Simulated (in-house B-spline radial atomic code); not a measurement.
Whole-atom quantities along the 50-electron series, configuration 1s2 2s2 2p6 3s2 3p6 3d10 4s2 4p6 4d10 4f5/2(4). Breit and QED terms are first order and not part of the total energy; the density at the nucleus is averaged over the nuclear charge. Computed with a B-spline radial code for spherical atoms: Dirac-Hartree-Fock, jj configuration that fills j = l - 1/2 first, finite nuclei.

| ion | Z | E/Z² (Eh) | Σ<r²> (bohr²) | n(0)/Z³ (bohr⁻³) | Lamb diamagnetic shielding (ppm) | repulsion over attraction | Breit energy (eV) | self-energy (eV) | vacuum polarisation (eV) |
| --- | --- | --- | --- | --- | --- | --- | --- | --- | --- |
| Tb15+ | 65 | -2.7555 | 9.8059 | 2.3365 | 7662.63 | 0.13124 | 292.88 | 233.79 | -37.076 |
| Dy16+ | 66 | -2.7728 | 9.2251 | 2.4013 | 7827.23 | 0.12962 | 308.67 | 247.38 | -39.781 |
| Ho17+ | 67 | -2.7899 | 8.6997 | 2.4924 | 7993.3 | 0.128 | 325.06 | 261.6 | -42.673 |
| Er18+ | 68 | -2.8069 | 8.2219 | 2.5785 | 8160.77 | 0.12641 | 342.06 | 276.47 | -45.741 |
| Tm19+ | 69 | -2.8237 | 7.7853 | 2.6801 | 8329.77 | 0.12483 | 359.71 | 292.02 | -49.01 |
| Yb20+ | 70 | ? | ? | ? | ? | ? | ? | ? | ? |
| Lu21+ | 71 | -2.8568 | 7.0161 | 2.8669 | 8672.38 | 0.12172 | 396.95 | 325.26 | -56.149 |
| Hf22+ | 72 | -2.8732 | 6.6757 | 2.9837 | 8846.26 | 0.12019 | 416.59 | 343.01 | -60.071 |
| Ta23+ | 73 | ? | ? | ? | ? | ? | ? | ? | ? |
| W24+ | 74 | -2.9056 | 6.0678 | 3.2244 | 9199.32 | 0.11718 | 457.98 | 380.94 | -68.654 |
| Re25+ | 75 | -2.9217 | 5.7955 | 3.3557 | 9378.67 | 0.1157 | 479.76 | 401.18 | -73.352 |
| Os26+ | 76 | -2.9376 | 5.5415 | 3.485 | 9559.96 | 0.11425 | 502.3 | 422.32 | -78.331 |
| Ir27+ | 77 | -2.9535 | 5.3041 | 3.634 | 9743.38 | 0.11281 | 525.6 | 444.4 | -83.635 |
| Pt28+ | 78 | -2.9693 | 5.0819 | 3.7825 | 9928.9 | 0.11139 | 549.7 | 467.45 | -89.259 |
| Au29+ | 79 | -2.9851 | 4.8735 | 3.9429 | 10116.7 | 0.10998 | 574.61 | 491.52 | -95.238 |
| Hg30+ | 80 | -3.0008 | 4.6777 | 4.1069 | 10306.7 | 0.10859 | 600.34 | 516.65 | -101.58 |
| Tl31+ | 81 | -3.0165 | 4.4935 | 4.2851 | 10499.3 | 0.10722 | 626.93 | 542.9 | -108.33 |
| Pb32+ | 82 | -3.0321 | 4.3199 | 4.4685 | 10694.3 | 0.10587 | 654.39 | 570.31 | -115.49 |
| Bi33+ | 83 | -3.0478 | 4.1562 | 4.664 | 10891.9 | 0.10453 | 682.75 | 598.92 | -123.1 |
| Po34+ | 84 | ? | ? | ? | ? | ? | ? | ? | ? |
| At35+ | 85 | -3.079 | 3.8551 | 5.0981 | 11295.7 | 0.10191 | 742.26 | 659.97 | -139.81 |
| Rn36+ | 86 | -3.0946 | 3.7165 | 5.269 | 11501.4 | 0.10062 | 773.42 | 692.48 | -148.83 |
| Fr37+ | 87 | -3.1102 | 3.5852 | 5.5174 | 11710.8 | 0.099342 | 805.62 | 726.45 | -158.55 |

**Question.** Fill in the row of Yb20+.

**Answer.** E/Z² (Eh): -2.8403; Σ<r²> (bohr²): 7.3848; n(0)/Z³ (bohr⁻³): 2.7694; Lamb diamagnetic shielding (ppm): 8500.26; repulsion over attraction: 0.12326; Breit energy (eV): 378; self-energy (eV): 308.27; vacuum polarisation (eV): -52.47.

**Question.** Fill in the row of Ta23+.

**Answer.** E/Z² (Eh): -2.8894; Σ<r²> (bohr²): 6.3605; n(0)/Z³ (bohr⁻³): 3.1021; Lamb diamagnetic shielding (ppm): 9021.88; repulsion over attraction: 0.11867; Breit energy (eV): 436.93; self-energy (eV): 361.56; vacuum polarisation (eV): -64.234.

**Question.** Fill in the row of Po34+.

**Answer.** E/Z² (Eh): -3.0634; Σ<r²> (bohr²): 4.0015; n(0)/Z³ (bohr⁻³): 4.8617; Lamb diamagnetic shielding (ppm): 11092.3; repulsion over attraction: 0.10321; Breit energy (eV): 712.03; self-energy (eV): 628.79; vacuum polarisation (eV): -131.18.

**Question.** With what power of Z does the column «vacuum polarisation (eV)» change over this range?

**Answer.** A fit of the logarithm of its size against log Z from Z = 65 to 87 has slope 4.98.

Timing: 23 timed runs behind this took 0.46 to 0.93 s of wall time each (median 0.65 s), on one thread (processor not recorded).
